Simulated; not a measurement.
One start relaxed at several levels (unnamed code in def2-TZVP; the program runs unrestricted): GaCl2, multiplicity 2.

```xyz
3

Ga     0.5047    -0.0153     0.5314
Cl     1.1011     0.3537    -1.4920
Cl    -1.6058    -0.3384     0.9606
```
Charge 0, spin multiplicity 2.

Bonds are judged by distance (1.2 times the sum of covalent radii, 1.32 for bridging hydrogen, 1.5 where pieces are held stiffly; atoms across a flat four-ring of two O, N, S or halogen bridges, and doubly bridged s-block atoms, are not joined).

The multiplicity alone is fixed; the levels may sit in different spatial states.

```json
[
 {"level": "PBE", "first stationary point": "minimum", "lowering from it (kcal/mol)": "0.0", "final structure": "same bonds, bent, 120°", "point group": "C2v", "Cl–Ga bonds (Å)": "2.185", "lowest mode (cm⁻¹)": "105", "rough cost (core-s, shared machine)": "50"},
 {"level": "r2SCAN", "first stationary point": "minimum", "lowering from it (kcal/mol)": "0.0", "final structure": "same bonds, bent, 118°", "point group": "C2v", "Cl–Ga bonds (Å)": "2.157", "lowest mode (cm⁻¹)": "118", "rough cost (core-s, shared machine)": "100"},
 {"level": "B3LYP (VWN5)", "first stationary point": "minimum", "lowering from it (kcal/mol)": "0.0", "final structure": "same bonds, bent, 120°", "point group": "C2v", "Cl–Ga bonds (Å)": "2.187", "lowest mode (cm⁻¹)": "109", "rough cost (core-s, shared machine)": "100"},
 {"level": "PBE0", "first stationary point": "minimum", "lowering from it (kcal/mol)": "0.0", "final structure": "same bonds, bent, 119°", "point group": "C2v", "Cl–Ga bonds (Å)": "2.160", "lowest mode (cm⁻¹)": "115", "rough cost (core-s, shared machine)": "100"}
]
```

No other multiplicity that converged ends lower. At the end point <S²> = 0.75.
